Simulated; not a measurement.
An input meant for C₂H₆BN⁻, that is B(CNMe)H3 with one electron more (charge -1, doublet; atoms displaced at random, 0.03 Å in each coordinate).

```yaml
crystal:
  periodic: [false, false, false]
  atoms:
    - {symbol: B, position_ang: [0.007010, -0.031514, -2.046097]}
    - {symbol: C, position_ang: [-0.034350, -0.051757, -0.554231]}
    - {symbol: N, position_ang: [0.011877, -0.048620, 0.633888]}
    - {symbol: C, position_ang: [-0.007220, -0.070452, 2.038427]}
    - {symbol: H, position_ang: [-1.063553, -0.034197, 2.442812]}
    - {symbol: H, position_ang: [0.502541, 0.888161, 2.425631]}
    - {symbol: H, position_ang: [0.510941, -0.901189, 2.397385]}
    - {symbol: H, position_ang: [1.215450, 0.031372, -2.428528]}
    - {symbol: H, position_ang: [-0.593534, 1.005577, -2.446721]}
    - {symbol: H, position_ang: [-0.602123, -1.014018, -2.409645]}
basis:
  gaussian: {orbitals: def2-SVP, fitting: {mean_field: def2-universal-jkfit}}
total_charge: -1
magnetization: {spin_polarized: true, initial_magnetization: 1}
hamiltonian: {xc: {name: M06-2X}, dispersion: d4}
output: {forces: true}
```

```sh
$ dft run in.yaml --threads 4 --pin off --events-out ev --progress --plain --max-ram 3916MiB
```

Output, abridged:

```
Error: YAML parse error: error: line 18 column 19: hamiltonian.xc: no functional is named "M06-2X"; the names, which are not case-sensitive, are SVWN5, SPW92, PBE, PBE0, PBEsol, revPBE, revPBE0, RPBE, rPW86-PBE, HSE06, wPBEh, LC-wPBE, HISS, HF, BLYP, B3LYP, B3LYP5, BHLYP, CAM-B3LYP, r2SCAN, r2SCANh, r2SCAN0, r2SCAN50, B97, wB97, wB97X, wB97X-V, B97M-V, wB97M-V, B2PLYP, B2GP-PLYP, PBE0-DH, PBE-QIDH
16 | total_charge: -1
17 | magnetization: {spin_polarized: true, initial_magnetization: 1}
18 | hamiltonian: {xc: {name: M06-2X}, dispersion: d4}
19 | output: {forces: true}
```

Q: What is wrong with this run?

A: The method's name isn't one that the program takes here. The program refused the input.

The calculation behind this (10 atoms in its input) lasted 0.05 s of wall time on 4 threads of Arm Neoverse V1. The host was shared with other jobs. The program was a development build.
